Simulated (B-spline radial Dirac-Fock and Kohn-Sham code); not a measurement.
# How the levels of bohrium move as electrons are removed

Calculated with a radial finite-basis atomic code, using relaxed Dirac-Fock hole states (ΔSCF) with Breit and QED corrections and a finite nucleus. Each ion is free and in its tabulated ground configuration. Electron correlation is not included.

Reference: Bh⁶⁴⁺, [Kr] 4d7, with K 172656.2 eV, L1 37582.6 eV, L2 36541.6 eV, M2 12233.8 eV, N1 5829.7 eV. Shifts from it, in eV (a dash: the subshell is empty, belongs to an open shell averaged over j, or its hole state is left out as unreliable):

```tsv
ion	configuration	K	L1	L2	M2	N1
Bh⁶⁵⁺	[Kr] 4d6	+130.3	+128.2	+129.3	+116.2	+92.2
Bh⁶⁶⁺	[Kr] 4d5	+261.8	+257.5	+259.8	+233.3	+185.1
Bh⁶⁷⁺	[Kr] 4d4	+394.5	+388.0	+391.5	+351.4	+278.5
Bh⁶⁸⁺	[Kr] 4d3	+528.5	+519.7	+524.4	+470.4	+372.4
Bh⁶⁹⁺	[Kr] 4d2	+663.7	+652.6	+658.5	+590.3	+466.9
Bh⁷⁰⁺	[Kr] 4d1	+800.2	+786.6	+793.8	+711.1	+562.0
Bh⁷¹⁺	[Ar] 3d10 4s2 4p6	+937.9	+921.8	+930.3	+832.9	+657.7
Bh⁷²⁺	[Ar] 3d10 4s2 4p5	+1093.3	+1060.1	+1071.0	+953.8	+748.2
Bh⁷³⁺	[Ar] 3d10 4s2 4p4	+1249.9	+1199.3	+1212.8	+1075.5	+839.2
```
